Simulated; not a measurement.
`BrC1B[SiH2]1` + `[OH][AlH][OH]` → `[OH][Al]([OH])[CH]1B[SiH2]1` + HBr  (formal exchange of groups at a C–Br bond)

Calculated with an electronic-structure code (gas phase, PBE0-D4/def2-TZVP geometries, no zero-point term in ΔE). CCSD(T)/CBS adds triple-zeta CCSD(T) − MP2 to the extrapolated MP2 energy (def2 sets, frozen cores). This one scheme is used for every species. DFT in def2-TZVPP. HSE06 is defined as in plane-wave codes. For Br outer-core shells are correlated without core-valence functions, which leaves a few kJ/mol of doubt a bond. Scalar relativity is left out up to krypton. One conformer a species, not always the lowest.

CCSD(T)/CBS gives -124.1 kJ/mol.

Question: Another level gave -110.7 kJ/mol. Which?
A. r2SCAN0-D4/def2-TZVPP
B. B2PLYP/def2-TZVPP
C. HSE06/def2-TZVPP
D. revPBE/def2-TZVPP

Answer: B. B2PLYP -110.7, HSE06 -121.8, revPBE -105.5, r2SCAN0-D4 -134.1 kJ/mol.

Largest T1 diagnostic among the species: 0.014.

Leaving LDA and LC-ωPBE aside and taking each functional with its dispersion term where it has one, the values, not all of them listed here, spread over 35.2 kJ/mol, from r2SCAN0-D4 to BLYP-D4. LDA lies −14.5 kJ/mol from PBE without D4. From BLYP to BHLYP (50 % exact exchange), in def2-TZVPP and without D4, ΔE moves by −22.6 kJ/mol.

CCSD(T)/CBS has its own doubt, a few kJ/mol and more with outer-core shells, so smaller differences from it don't rank the levels.

Wall times of runs on species here (2 to 12 atoms): LC-wPBE/def2-TZVPP single point (4 runs), 0.45 to 7 s each; CCSD(T)/def2-TZVPP single point (4 runs), 0.89 s to 5.3 min each. They ran on 2 to 4 threads of various AMD EPYC, Arm Neoverse and Intel Xeon processors (where recorded). Some hosts were shared with other jobs. The program was a development build.
